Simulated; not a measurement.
The numbers below are computed, except where a source is named.
Q: No64+, configuration [Kr] 4d2. Level of theory: scalar-relativistic Kohn-Sham, SCAN, spin-polarised, spherical densities, finite nucleus; open shells are filled with parallel spins first (spin-orbit coupling, left out, can overturn this in heavy ions); meta-GGA in the generalised Kohn-Sham scheme; Fermi nuclear charge, rms radius 5.9 fm (estimated from 0.836 A^(1/3) + 0.57 fm) (a radial shooting solver on a logarithmic mesh with Libxc functionals). Some entries of the table are withheld. Estimate them.

orbital,occ.,eigenvalue (eV),r(max) (bohr),<r^2> (bohr^2)
1s up,1,-153998.6,0.006631,0.0001927
1s down,1,-153998.4,0.006631,0.0001927
2s up,1,-33180.99,0.04080,0.002831
2s down,1,-33177.67,0.04080,0.002830
2p up,3,-27203.23,0.03610,0.002699
2p down,3,-27199.93,0.03610,0.002698
3s up,1,-11400.76,0.1158,0.01778
3s down,1,-11398.74,0.1158,0.01777
3p up,3,-9755.013,0.1209,0.01977
3p down,3,-9752.634,0.1209,0.01976
3d up,5,-8590.007,0.09922,0.01647
3d down,5,-8586.260,0.09926,0.01646
4s up,1,(1),0.2465,0.07031
4s down,1,(2),0.2464,0.07034
4p up,3,-4789.645,0.2632,0.07992
4p down,3,-4776.649,0.2632,0.07998
4d up,2,(3),0.2586,0.07947

A: 
(1) 4s up eigenvalue (eV): -5392.120
(2) 4s down eigenvalue (eV): -5378.844
(3) 4d up eigenvalue (eV): -4322.302

The calculation behind this needed 0.27 s (wall time) on one thread (processor not recorded).
